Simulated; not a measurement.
Input (PBE0/6-31G*):

Input:
```yaml
crystal:
  periodic: [false, false, false]
  atoms:
    - {symbol: Al, position_ang: [-0.00000000, -0.00000000, -0.12227900]}
    - {symbol: H, position_ang: [0.00000000, 0.00000000, 1.58962694]}
basis:
  gaussian:
    orbitals: 6-31G*
hamiltonian:
  xc: {name: PBE0}
total_charge: -1
magnetization: {spin_polarized: true, initial_magnetization: 1}
```

Output:

```
Functional definition: PBE0
integrals: 0.00 GiB planned
197 factors; integrals over basis functions are off by at most 7.7e-4 eV
mean field: 0.06 GiB planned
mean field evaluation 1: about -6607.8565 eV, gradient 3.9e0 eV
mean field evaluation 2: about -6607.9998 eV, gradient 1.5e0 eV
mean field evaluation 4: about -6608.0232 eV, gradient 6.0e-2 eV
mean field evaluation 8: about -6608.0226 eV, gradient 1.8e-3 eV
mean field evaluation 16: about -6608.0226 eV, gradient 2.9e-2 eV
mean field -6608.02256847 eV, -242.8403503129 hartree, gradient 3.0e-5 eV, S^2 0.753542; 2 other end points of the search recorded, 0 dependent functions left out
reference -6608.02258910 eV, -242.8403510707 hartree; 8, 7 occupied and 13, 14 virtual orbitals, 197 factors
Total energy: -6608.02258910 eV, -242.8403510707 hartree
```
